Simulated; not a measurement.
Species: Gd II. Configuration: [Xe] 4f7 5d1 6d1 (not the ground configuration).

Method: scalar-relativistic Kohn-Sham, PBE, spin-polarised, spherical densities, finite nucleus; open shells are filled with parallel spins first (spin-orbit coupling, left out, can overturn this in heavy ions); Fermi nuclear charge, rms radius 5.1569 fm; computed with a radial shooting solver on a logarithmic mesh with Libxc functionals.

Energy parts (hartree):
| part | energy |
|---|---|
| total | -11270.1223 |
| kinetic | 12099.9487 |
| electron-nucleus | -27470.0670 |
| Hartree | 4348.7095 |
| exchange-correlation | -248.7136 |

Orbitals (lengths in bohr, moments of r in powers of bohr; r(90%) holds 90 % of the orbital's charge):
orbital  occ.  eigenvalue (hartree)      <r>  r(90%)
1s up       1             -1841.276  0.02191  0.0396
1s down     1             -1841.276  0.02191  0.0396
2s up       1             -304.2873  0.09329   0.144
2s down     1             -304.2842  0.09328   0.144
2p up       3             -270.8412  0.08237   0.134
2p down     3             -270.8390  0.08237   0.134
3s up       1             -67.74003   0.2445   0.358
3s down     1             -67.64346   0.2443   0.358
3p up       3             -57.37579   0.2431   0.364
3p down     3             -57.27960   0.2428   0.363
3d up       5             -43.67767   0.2213   0.345
3d down     5             -43.60344   0.2210   0.344
4s up       1             -13.99107   0.5530   0.794
4s down     1             -13.76458   0.5530   0.794
4p up       3             -10.57448   0.5853   0.851
4p down     3             -10.34962   0.5854   0.851
4d up       5              -5.84631   0.6359   0.955
4d down     5              -5.62346   0.6369   0.957
4f up       7              -0.73324   0.8509    1.45
4f down     0              -0.53165   0.8944    1.56
5s up       1              -2.22024    1.326    1.91
5s down     1              -2.09098    1.345    1.94
5p up       3              -1.38472    1.543    2.26
5p down     3              -1.28105    1.574    2.31
5d up       1              -0.42553    2.367    3.66
5d down     0              -0.36608    2.471    3.85
5f up       0              -0.08960    8.114    11.8
6s up       0              -0.42012    3.490    5.09
6s down     0              -0.38006    3.500    5.03
6p up       0              -0.27504    4.565    6.71
6d up       1              -0.14030    7.111    10.1

The highest occupied level is 6d up at -3.818 eV. The configuration is held as typed, so some empty levels lie below it. Spin moment in Bohr magnetons: 9. The spin density at the nucleus is -0.96 e/bohr^3 (1s 0.01, 2s -1.10, 3s -16.63, 4s 2.52, 5s 14.24). The electron density at the nucleus is 6.582e+05 e/bohr^3 (large components only).

The run behind this took 0.32 s (wall time) on one thread (processor not recorded).
